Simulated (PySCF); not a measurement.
H4O4P, charge +1, singlet, geometry from GFN2-xTB.

PySCF was given this input:
```python
from pyscf import gto, scf

mol = gto.M(
    atom='''
O    -0.961929   -0.869783   -0.838564
P     0.000000   -0.000000   -0.000000
O     0.789623   -0.781379    1.072829
O     1.033540    0.604991   -0.975091
O    -0.861234    1.046171    0.740826
H    -0.611435   -1.450148   -1.519208
H     0.348599   -1.068544    1.876557
H     1.830225    1.017778   -0.631806
H    -1.567388    1.500914    0.274457
''',
    basis='def2-svp',
    charge=1,
    spin=0,
    verbose=4,
)

mf = scf.RHF(mol)
mf = mf.density_fit(auxbasis='def2-universal-jkfit')
mf.kernel()
```

**Question.** What does this run give for the HOMO energy, total energy, number of basis functions, HOMO-LUMO gap, Mulliken (on the basis functions themselves) charges in atom order, nuclear repulsion energy?

**Answer.** 
| Quantity | Value |
|---|---|
| HOMO energy | -20.79 eV |
| total energy | -642.0347 Eh |
| number of basis functions | 94 |
| HOMO-LUMO gap | 19.69 eV |
| Mulliken (on the basis functions themselves) charges in atom order | O1 -0.44, P2 1.58, O3 -0.44, O4 -0.44, O5 -0.44, H6 0.29, H7 0.29, H8 0.29, H9 0.29 |
| nuclear repulsion energy | 295.0483 Eh |
